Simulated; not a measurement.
Isolated molecules relaxed with PBE0-D4/def2-TZVP; ΔE leaves out vibrations. CCSD(T)/CBS is the MP2 limit (def2-TZVPP, def2-QZVPP) plus CCSD(T) − MP2 in def2-TZVPP, frozen cores. Functionals use def2-TZVPP. B3LYP here is the variant with VWN-RPA as its local correlation; programs differ in this. Elements past krypton have def2 core potentials. For Sn outer-core shells are correlated without core-valence functions, which leaves a few kJ/mol of doubt a bond. One conformer a species, not always the lowest.

Reaction (redistribution): `CC[SiH2][SnH3]` + `F[SiH2]C1C[SiH2]1` → `CC[SiH2][SiH2]F` + `[SnH3][CH]1C[SiH2]1`

`CC[SiH2][SnH3]`:

```xyz
14

C    -1.810   -0.307    0.513
C    -0.530   -0.185    1.333
Si    0.815    0.827    0.490
Sn    1.493   -0.197   -1.762
H    -1.630   -0.810   -0.441
H    -2.235    0.674    0.286
H    -2.573   -0.881    1.046
H    -0.739    0.286    2.300
H    -0.122   -1.175    1.558
H     0.332    2.216    0.247
H     2.025    0.912    1.355
H     1.981   -1.825   -1.569
H     2.793    0.653   -2.474
H     0.199   -0.187   -2.881
```

`F[SiH2]C1C[SiH2]1`:

Cartesian coordinates in Å:
```
F 1.601 1.746 -1.523
Si 0.141 1.135 -1.266
C 0.012 0.462 0.433
C -1.033 -0.665 0.686
Si 0.720 -1.201 0.847
H -0.823 2.235 -1.531
H -0.076 0.032 -2.240
H 0.080 1.200 1.229
H -1.606 -0.994 -0.176
H -1.646 -0.550 1.573
H 1.293 -1.397 2.194
H 1.338 -2.004 -0.227
```

`CC[SiH2][SiH2]F`:

Cartesian coordinates in Å:
```
C 1.708 -0.022 -1.578
C 0.613 0.555 -0.685
Si -0.224 -0.734 0.401
Si -1.909 0.198 1.736
F -2.997 0.927 0.799
H 1.311 -0.785 -2.251
H 2.169 0.754 -2.195
H 2.501 -0.488 -0.988
H 1.021 1.335 -0.033
H -0.160 1.040 -1.289
H 0.768 -1.365 1.321
H -0.807 -1.818 -0.441
H -1.368 1.229 2.663
H -2.625 -0.827 2.541
```

`[SnH3][CH]1C[SiH2]1`:

Cartesian coordinates in Å:
```
Sn -0.778 -1.678 -0.419
C -0.536 0.376 0.057
C 0.479 0.786 1.154
Si 0.906 1.358 -0.548
H -1.561 -1.849 -1.928
H -1.691 -2.479 0.787
H 0.779 -2.382 -0.493
H -1.484 0.907 0.100
H 0.128 1.511 1.882
H 1.065 -0.007 1.610
H 1.979 0.676 -1.302
H 0.715 2.781 -0.899
```

```csv
level,ΔE (kJ/mol),difference from CCSD(T)/CBS
PBE-D4,64.9,-2.4
ωB97X-V,66.7,-0.6
ωB97M-V,73.4,6.1
B2PLYP,67.2,-0.1
PBE0,67.4,0.1
B3LYP,66.7,-0.6
HF/def2-TZVPP,69.6,2.3
SCS-MP2/def2-TZVPP,65.5,-1.8
MP2/def2-QZVPP,69.5,2.2
MP2/CBS(def2),70.5,3.2
CCSD(T)/CBS,67.3,0
```

Largest T1 diagnostic among the species: 0.013.

From PBE to PBE0 (25 % exact exchange), in def2-TZVPP and without D4, ΔE moves by +3.9 kJ/mol.

CCSD(T)/CBS has its own doubt, a few kJ/mol and more with outer-core shells, so smaller differences from it don't rank the levels.

Wall times of runs on species here (12 to 14 atoms): PBE-D4/def2-TZVPP single point (4 runs), 2.1 to 3.3 s each on 2 to 4 threads, plus one NVIDIA H100 GPU for one of the runs; wB97X-V/def2-TZVPP single point (4 runs), 2.3 to 12 s each on 2 to 4 threads, plus one NVIDIA H100 GPU for one of the runs; MP2/def2-QZVPP single point (4 runs), 3.3 to 33 s each on 2 to 4 threads, plus one NVIDIA H100 GPU for one of the runs; CCSD(T)/def2-TZVPP single point (4 runs), 3.7 s to 15 min each on 2 to 4 threads, plus one NVIDIA H100 GPU for one of the runs. They ran on AMD EPYC 7R13 or Arm Neoverse V1. The hosts and some GPUs were shared with other jobs. The program was a development build.
